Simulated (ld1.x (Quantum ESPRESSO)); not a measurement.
## Reading a pseudo-wave (Fm)

Columns: radius, all-electron u(r) and pseudo u(r) of the 7s shell (level -5.88 eV) of fermium in the configuration [Xe] 4f14 5d10 5f11 6s2 6p6 6d1 7s1 7p1; BLYP, scalar-relativistic, PAW scheme, ld1.x (Quantum ESPRESSO) 7.5.

```
r (bohr)  all-electron   pseudo
   0.213       -0.1319  -0.2919
   0.425        0.1777  -0.5028
   0.638        0.0078  -0.5853
   0.850       -0.2425  -0.5346
   1.062       -0.2827  -0.3864
   1.275       -0.1680  -0.1908
   1.488        0.0070   0.0074
   1.700        0.1823   0.1838
   1.912        0.3319   0.3320
   2.125        0.4477   0.4477
   2.338        0.5292   0.5292
   2.550        0.5805   0.5805
   2.762        0.6072   0.6072
   2.975        0.6146   0.6146
   3.188        0.6071   0.6071
   3.400        0.5890   0.5890
   3.613        0.5631   0.5631
   3.825        0.5324   0.5324
   4.038        0.4985   0.4985
   4.250        0.4633   0.4633
   4.462        0.4277   0.4277
   4.675        0.3925   0.3925
   4.888        0.3585   0.3585
   5.100        0.3262   0.3262
   5.313        0.2955   0.2955
   5.525        0.2670   0.2670
```

Q: How many radial nodes do the two functions have?

A: The all-electron 7s function has n − l − 1 = 6 (the table is too coarse to show those close to the nucleus); the pseudo-wave has 1, since 1 lower shell of the same l stays in the valence.

Q: At about which radius was the pseudo-wave matched?

A: 1.95 bohr, where the columns begin to agree (steps of 0.21 bohr).

Q: Is the pseudo-wave norm-conserving?

A: No, it belongs to a PAW set: the norm inside the radius is not constrained, and the difference is carried by the augmentation charge.

Time and hardware: the run behind this needed 5.2 s of wall time on one thread (processor not recorded).
